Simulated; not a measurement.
# Molecular dynamics of BClH6N2

Input file:

```yaml
crystal:
  periodic: [false, false, false]
  atoms:
    - { symbol: B, position_ang: [-0.032565, 0.229922, -0.116327] }
    - { symbol: H, position_ang: [0.131457, -0.169543, 1.253327] }
    - { symbol: "N", position_ang: [1.245037, 0.019522, -0.694341] }
    - { symbol: H, position_ang: [1.376397, 0.169135, -1.693297] }
    - { symbol: H, position_ang: [2.109055, 0.101675, -0.164378] }
    - { symbol: "N", position_ang: [-1.289316, -0.104004, -0.680491] }
    - { symbol: H, position_ang: [-2.15608, 0.359215, -0.424426] }
    - { symbol: H, position_ang: [-1.378066, -0.817848, -1.399042] }
    - { symbol: Cl, position_ang: [-0.391337, 2.384723, 0.785378] }
    - { symbol: H, position_ang: [-0.000381, 0.728205, 1.3033] }
basis:
  gaussian: { orbitals: def2-SVPD }
hamiltonian:
  xc: blyp
  dispersion: d4
md:
  timestep: 0.5
  n_steps: 200
  ensemble: nve
  temperature: 100.0
  initial_velocities: maxwell_boltzmann
  seed: 8342
```

Command:

```bash
$ dft run input.yaml --threads 4 --pin off --max-ram 5120MiB --backend cpu --events-out ev --progress --plain --runs-dir out
```

It starts at the highest image of a converged band. Of that band: The profile has 2 maxima (images 3, 5) with wells between them (image 4): this band takes more than one step, which may be the mechanism or a detour left from its start path. A structure lower than the first end lies on the path between it and the top, so the climb from that side starts below the end, which may itself be a saddle point or a shallow side well. Neighbouring images differ by up to 1.9 eV, so the band resolves the path poorly. A vibrational analysis at the climbing image gives one clearly imaginary mode, 712i cm⁻¹: a first-order saddle point.

Output, in part (step lines, the closing report, with atoms numbered from 0):

```
md step     0: t =     0.00 fs  T =   100.0 K  F+E_penalty+E_count = -16270.43379027 eV  E_kin = 0.103408 eV  conserved = -16270.33038227 eV  (30 SCF iters)
[... lines left out ...]
Total energy: -16271.29291723 eV, -597.9589856297 hartree
Atom 0 at     0.121590    -1.279697    -0.932554 Å, force    -0.279914     1.206179     0.183324 eV/Å
Atom 1 at     0.427804    -2.341183    -1.370903 Å, force    -0.036463    -0.684701     0.229760 eV/Å
Atom 2 at     1.180406    -0.391234    -0.590864 Å, force     0.491471    -0.502461    -0.451648 eV/Å
Atom 3 at     1.065425     0.591323    -0.361319 Å, force     0.064595     0.091697     0.129990 eV/Å
Atom 4 at     2.156410    -0.687024    -0.709704 Å, force    -0.327611     0.327417     0.007853 eV/Å
Atom 5 at    -1.247957    -0.830190    -0.815892 Å, force     0.486416     0.078368    -0.199645 eV/Å
Atom 6 at    -1.980769    -1.506930    -0.658789 Å, force    -0.439562    -0.055663    -0.327282 eV/Å
Atom 7 at    -1.567131     0.118760    -1.050013 Å, force     0.083876    -0.399564     0.403775 eV/Å
Atom 8 at    -0.423257     3.356042     1.111632 Å, force     0.309096    -1.989384    -0.570691 eV/Å
Atom 9 at    -0.226586     2.024132     0.749298 Å, force    -0.351905     1.928113     0.594565 eV/Å
Dipole moment:     0.013057    -0.038194    -0.074873 e Å
```

The steps, from the saved trajectory:

```csv
time (fs),T (K),potential energy less start (eV),conserved less start (meV/atom)
0,100,0.000,0.00
3,79,0.022,0.03
6,69,0.033,0.03
9,93,0.007,0.01
12,149,-0.050,0.04
15,261,-0.167,0.01
18,376,-0.285,-0.02
21,483,-0.396,0.06
24,744,-0.667,-0.07
27,824,-0.749,0.02
30,979,-0.909,-0.01
33,1038,-0.970,-0.05
36,1082,-1.017,-0.07
39,1059,-0.991,0.02
42,1085,-1.019,0.00
45,1134,-1.069,-0.04
48,1165,-1.102,-0.08
51,1106,-1.040,0.01
54,1066,-0.999,0.01
57,1043,-0.975,-0.02
60,1075,-1.009,-0.08
63,1064,-0.997,0.03
66,1149,-1.085,-0.02
69,1180,-1.117,-0.01
72,1260,-1.200,-0.11
75,1180,-1.116,0.04
78,1202,-1.140,-0.02
81,1166,-1.102,-0.01
84,1175,-1.112,-0.09
87,1073,-1.006,0.02
90,1020,-0.951,0.00
93,946,-0.875,-0.01
96,955,-0.885,-0.07
99,940,-0.868,0.03
```

The run went to its last step. The conserved energy stayed within 0.13 meV per atom of its start (net change 0.056 meV per atom), so the integration is sound. The kinetic energy rose, since the run started high on the potential surface and went downhill. It ends in pieces (BH5N2 + ClH), so much of that is their flight and rotation, not heat. A run of 0.1 ps of so small a system gives no equilibrium averages. The orbitals stay closed-shell, which can raise the energy where a bond breaks towards radicals; this wasn't checked here.

Between its relaxed ends the band would form B1–Cl9, H2–H10 and break B1–H2, Cl9–H10. These pairs go: B1–Cl9 2.36 → 5.10 Å, H2–H10 0.91 → 4.90 Å, B1–H2 1.44 → 1.19 Å, Cl9–H10 1.78 → 1.39 Å. In the last frame they stand as before the step (other bonds may differ from the relaxed reactants and products). It ends as BH5N2 + ClH. Pairs count as bonded within 1.25 times the sum of covalent radii (0.12 Å more for H–H).

Last frame:

```xyz
10
Properties=species:S:1:pos:R:3
B 0.122 -1.280 -0.933
H 0.428 -2.341 -1.371
N 1.180 -0.391 -0.591
H 1.065 0.591 -0.361
H 2.156 -0.687 -0.710
N -1.248 -0.830 -0.816
H -1.981 -1.507 -0.659
H -1.567 0.119 -1.050
Cl -0.423 3.356 1.112
H -0.227 2.024 0.749
```

Run time: 3.7 min on 4 threads of Arm Neoverse V2 (shared host), peak memory 0.17 GiB.
